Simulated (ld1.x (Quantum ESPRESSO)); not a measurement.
Logarithmic derivatives: F (Z = 9), ultrasoft

fluorine (F), ultrasoft, made with ld1.x (Quantum ESPRESSO) 7.5 (PBE, scalar-relativistic). Core [He], reference 2s2 2p5. Waves: 2s (bound): rcut 0.60, rcutus 0.70 bohr; 2s channel at -1.15 Ry: rcut 0.60, rcutus 0.70 bohr; 2p (bound): rcut 0.90, rcutus 1.10 bohr; 2p channel at -0.2 Ry: rcut 0.90, rcutus 1.10 bohr. Local part: all-electron potential smoothed inside 0.55 bohr (lloc = -1). Core correction: a·sin(br)/r model core inside 0.35 bohr. Augmentation charge: PSQ, inside the norm-conserving radii.

The phase is arctan(r·u′/u) with u = r·R(r), unwrapped; energies in Ry, scanned from -4 to 5 Ry. A pole is an energy at which the radial function vanishes at the test radius. The pseudo phase is shifted by a multiple of π to meet the all-electron one at the reference energy, and phase errors are pseudo minus all-electron; the curves can meet again beyond the range given. Levels narrower than the energy grid can be missing from the lists of poles.

Task: For each channel, where are the poles, and over which energies does the pseudopotential scatter like the atom?

Result:

| channel | radius (bohr) | reference energy (Ry) | poles, all-electron | poles, pseudo | unbroken range about the reference energy with phases within 0.05 rad | phase error 1 Ry above the reference energy (rad) |
| --- | --- | --- | --- | --- | --- | --- |
| s | 1.20 | -2.20 | 1.37 | 1.37 | the whole range | -0.000 |
| p | 1.20 | -0.82 | 2.05 | 2.05 | the whole range | -0.000 |

Phases in the s channel:

| E (Ry) | all-electron | pseudo |
| --- | --- | --- |
| -4.00 | 0.536 | 0.536 |
| -3.52 | 0.236 | 0.236 |
| -3.04 | -0.171 | -0.172 |
| -2.56 | -0.589 | -0.589 |
| -2.08 | -0.907 | -0.907 |
| -1.60 | -1.119 | -1.119 |
| -1.12 | -1.260 | -1.260 |
| -0.64 | -1.357 | -1.357 |
| -0.16 | -1.429 | -1.429 |
| 0.32 | -1.484 | -1.484 |
| 0.80 | -1.528 | -1.528 |
| 1.28 | -1.564 | -1.565 |
| 1.76 | -1.595 | -1.596 |
| 2.24 | -1.623 | -1.623 |
| 2.72 | -1.647 | -1.648 |
| 3.20 | -1.670 | -1.671 |
| 3.68 | -1.692 | -1.692 |
| 4.16 | -1.712 | -1.713 |
| 4.64 | -1.732 | -1.733 |

Cost: the calculation behind this took 0.71 s (wall time) on one thread (processor not recorded).
